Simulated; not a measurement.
Species: Rf4+. Configuration: [Hg] 5f14 6p4 7p2 (not the ground configuration).

Calculated with a radial shooting solver on a logarithmic mesh with Libxc functionals: Dirac Kohn-Sham, PBE, spin-unpolarised, spherical densities, point nucleus; open shells are shared between the two j in proportion to 2j + 1.

Energy parts (hartree):
part                        energy
total                  -38772.4639
kinetic                 52034.2176
electron-nucleus      -104162.5880
Hartree                 13960.9169
exchange-correlation     -605.0104

Orbitals (lengths in bohr, moments of r in powers of bohr; <r^-3> diverges for s and p1/2):
1s1/2: occ. 2; eigenvalue (hartree) -5800.490; small-component weight 1.72e-01
2s1/2: occ. 2; eigenvalue (hartree) -1139.502; small-component weight 4.17e-02
2p1/2: occ. 2; eigenvalue (hartree) -1101.895; small-component weight 4.18e-02
2p3/2: occ. 4; eigenvalue (hartree) -836.9052; <r^-3> 55700; small-component weight 3.32e-02
3s1/2: occ. 2; eigenvalue (hartree) -299.8028; small-component weight 1.45e-02
3p1/2: occ. 2; eigenvalue (hartree) -282.9456; small-component weight 1.45e-02
3p3/2: occ. 4; eigenvalue (hartree) -219.9418; <r^-3> 14600; small-component weight 1.19e-02
3d3/2: occ. 4; eigenvalue (hartree) -195.0675; <r^-3> 2631; small-component weight 1.18e-02
3d5/2: occ. 6; eigenvalue (hartree) -183.4035; <r^-3> 1863; small-component weight 1.12e-02
4s1/2: occ. 2; eigenvalue (hartree) -83.09264; small-component weight 5.51e-03
4p1/2: occ. 2; eigenvalue (hartree) -75.28066; small-component weight 5.40e-03
4p3/2: occ. 4; eigenvalue (hartree) -57.87818; <r^-3> 4121; small-component weight 4.42e-03
4d3/2: occ. 4; eigenvalue (hartree) -46.06237; <r^-3> 715.3; small-component weight 4.20e-03
4d5/2: occ. 6; eigenvalue (hartree) -43.06177; <r^-3> 490.5; small-component weight 3.98e-03
4f5/2: occ. 6; eigenvalue (hartree) -27.49508; <r^-3> 129.6; small-component weight 3.63e-03
4f7/2: occ. 8; eigenvalue (hartree) -26.64260; <r^-3> 119.0; small-component weight 3.54e-03
5s1/2: occ. 2; eigenvalue (hartree) -21.14831; small-component weight 1.97e-03
5p1/2: occ. 2; eigenvalue (hartree) -17.86702; small-component weight 1.86e-03
5p3/2: occ. 4; eigenvalue (hartree) -13.20764; <r^-3> 1094; small-component weight 1.47e-03
5d3/2: occ. 4; eigenvalue (hartree) -8.53561; <r^-3> 165.6; small-component weight 1.24e-03
5d5/2: occ. 6; eigenvalue (hartree) -7.85743; <r^-3> 111.0; small-component weight 1.16e-03
5f5/2: occ. 6; eigenvalue (hartree) -2.60680; <r^-3> 18.09; small-component weight 7.13e-04
5f7/2: occ. 8; eigenvalue (hartree) -2.49308; <r^-3> 16.19; small-component weight 6.81e-04
6s1/2: occ. 2; eigenvalue (hartree) -4.72958; small-component weight 5.12e-04
6p1/2: occ. 1.33333; eigenvalue (hartree) -3.68534; small-component weight 4.30e-04
6p3/2: occ. 2.66667; eigenvalue (hartree) -2.85021; <r^-3> 188.0; small-component weight 3.10e-04
7p1/2: occ. 0.666667; eigenvalue (hartree) -1.25894; small-component weight 9.62e-05
7p3/2: occ. 1.33333; eigenvalue (hartree) -1.09167; <r^-3> 40.62; small-component weight 7.92e-05

The highest occupied level is 7p3/2 at -29.706 eV. The density falls to 0.001 e/bohr^3 at r = 4.41 bohr.

Run time: the run behind this took 0.53 s of wall time on one thread of Intel Xeon Platinum 8259CL. The host was shared, so the time is rough.
